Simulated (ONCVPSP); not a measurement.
# Before and after: ONCV potential for uranium

- Element: U (Z = 92)
- Generator: ONCVPSP 4.0.1
- Type: optimised norm-conserving Vanderbilt (ONCV)
- Functional: LDA (Perdew-Wang 92)
- Relativity: fully relativistic
- Frozen core: [Xe] 4f14 5d10
- Valence charge: 14
- Reference configuration: 5f3 6s2 6p6 6d1 7s2
- Partial waves: 6s+7s: rc 2.30 bohr, ncon 5, nbas 10, qcut 4.5 1/bohr, 2 projectors; 6p: rc 2.85 bohr, ncon 3, nbas 7, qcut 4.6 1/bohr, 1 projector; 6d: rc 2.55 bohr, ncon 4, nbas 8, qcut 4.5 1/bohr, 2 projectors, debl 1.4 Ha; 5f: rc 1.65 bohr, ncon 3, nbas 7, qcut 11.6 1/bohr, 2 projectors, debl 1.5 Ha
- Local potential: polynomial inside 1.55 bohr (lpopt 5, dvloc0 6 Ha)
- Core correction: Teter function, fcfact 3, rcfact 1.2

Open shells are filled in proportion to 2j + 1.

Change: all radii but the core radius scaled by about 1.08 (s 2.48, p 3.06, d 2.74, f 1.78 bohr); local potential polynomial inside 1.66 bohr (lpopt 5, dvloc0 6 Ha).

Cutoffs: the cutoffs (Ha) at which the residual kinetic energy of the hardest occupied pseudo-wave falls to 1 and 0.1 mHa per electron; they do not see the model core or the augmentation charge, which bear on the density cutoff. Errors are all-electron minus pseudo energies relative to the spin-unpolarised reference configuration.

Predict the effect on cutoff, ghosts and configuration errors.

The potential gets neither clearly harder nor softer (45 Ha and 51 Ha → 42 Ha and 48 Ha); of the 3 tests that both files solve, the error grows in 2 and shrinks in 0 by more than 15 % and 0.3 meV (median size 0.8 → 1.8 meV); neither file shows a bound ghost.

```csv
quantity,base,changed
"cutoff, loose",45 Ha,42 Ha
"cutoff, tight",51 Ha,48 Ha
loose cutoff by channel,"s 9.1 Ha, p 6.2 Ha, d 4.7 Ha, f 45 Ha","s 8.2 Ha, p 6.2 Ha, d 4.8 Ha, f 42 Ha"
bound ghosts,none,none
GHOST(+) flags under 300 eV,none,none
tests with a reliable result,3 of 4,3 of 4
"error for 5f3 6s2 6p6 6d1 7s1, meV [ΔE 6.93 eV]",0.0,-0.2
"error for 5f3 6s2 6p6 6d1 7s0, meV [ΔE 19.27 eV]",-0.8,-1.8
"error for 5f2 6s2 6p6 6d2 7s2, meV [ΔE 1.97 eV]",+38,+47
"rms error of d²Exc/dni dnj with the model core, mHa",4.98,4.94
```

Cost: of two timed runs behind this, the shorter took 10 s of wall time and the longer 11 s, on one thread (processor not recorded).
